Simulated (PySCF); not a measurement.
BCl2, charge +1, multiplicity 1. Atoms are numbered in the order given.

```xyz
3

Cl     0.0000     0.0000     1.6192
B      0.0000     0.0000     0.0000
Cl     0.0000     0.0000    -1.6192
```
Charge +1, spin multiplicity 1.

Geometry: PBE-D3(BJ)/def2-TZVP. The spin state was assumed, not searched. The isomer is the one that the SMILES or the coordinates give; other isomers of the formula were not compared.

These are M06-2X/def2-TZVPD (PySCF) values and carry that method's errors.

Mulliken values depend strongly on the basis, most of all with diffuse functions as here. Atomic charges (e):

```tsv
atom	meta-Löwdin	Mulliken	IAO
Cl1	___	0.10	0.32
B2	___	0.81	0.35
Cl3	___	0.10	0.32
```

Task: Some entries are withheld; supply them. (Estimate from the structure and the level; the computed values follow.)

Result: 
- Cl1, meta-Löwdin: 0.34
- B2, meta-Löwdin: 0.31
- Cl3, meta-Löwdin: 0.34
